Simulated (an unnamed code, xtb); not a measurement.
**C4H2BrFO: which of two isomers lies lower**

Structure I is `Fc1ccoc1Br`, a singlet and structure II is `Fc1ccc(Br)o1`, a singlet. Both are isolated molecules in the gas phase, relaxed with PBE-D3(BJ)/def2-SVP.

Energies in hartree; the thermal terms are from GFN2-xTB frequencies at re-optimised GFN2-xTB minima (ideal gas, soft modes damped towards free rotors, one conformer each, 298.15 K, 1 atm) and include the zero-point energy:

```
                               I            II
E, CCSD(T)/def2-SVP  −2899.887774  −2899.894104
    E, MP2/def2-SVP  −2899.829574  −2899.836242
  E, MP2/def2-TZVPP  −2900.798957  −2900.804934
  zero-point energy      0.050479      0.050551
       H(298 K) − E      0.057383      0.057443
       G(298 K) − E      0.019067      0.019196
```

Task: Correct the CCSD(T) difference for the basis set by the MP2 change, then work out ΔE, ΔE₀, ΔH and ΔG for I → II in kJ/mol (1 Eh = 2625.50 kJ/mol) and the equilibrium ratio [II]/[I].

Result: 1. Differences II − I: CCSD(T) −0.006330, MP2 in the small set −0.006668, MP2 in the large set −0.005977 Eh.
2. ΔE = −0.006330 + (−0.005977 − (−0.006668)) = −0.005639 Eh = −14.81 kJ/mol.
3. ΔE₀ = ΔE + ΔZPE = −0.005639 + (+0.000072) Eh = −14.62 kJ/mol.
4. ΔH = ΔE + (+0.000060) Eh = −14.65 kJ/mol.
5. ΔG = ΔE + (+0.000129) Eh = −14.47 kJ/mol, so ΔS = (ΔH − ΔG)/T = −0.6 J/(mol K).
6. kT = 0.9442 mEh, so K = [II]/[I] = exp(−ΔG/kT) = exp(+5.84) ≈ 340.

Structure II is favoured at this temperature. An error of 4 kJ/mol in ΔG would change K by a factor of 5. Mirror images and further conformers aren't counted.

As drawn, both hold the same kinds of bond in the same numbers.

Other levels gave ΔE = −10.3 (GFN2-xTB); −17.6 (HF/STO-3G, GFN2-xTB geometries); −16.2 (r2SCAN-D4/def2-SVP, GFN2-xTB geometries); −15.2 (PBE-D3(BJ)/def2-SVP); −18.4 (HF/def2-SVP); −17.5 (MP2/def2-SVP); −16.6 (CCSD(T)/def2-SVP) kJ/mol. The correlated steps freeze 15 core orbitals; the filled d shell of Br is correlated, in a basis made for valence electrons. Programs: unnamed code, xtb 6.7.1.

Wall times with 9 atoms in the input: unnamed code (10 runs), 0.73 to 48 s each. They ran on 2 threads of Intel Xeon at 2.7 GHz. The hosts were shared, so the times are rough. The unnamed code was a development build.
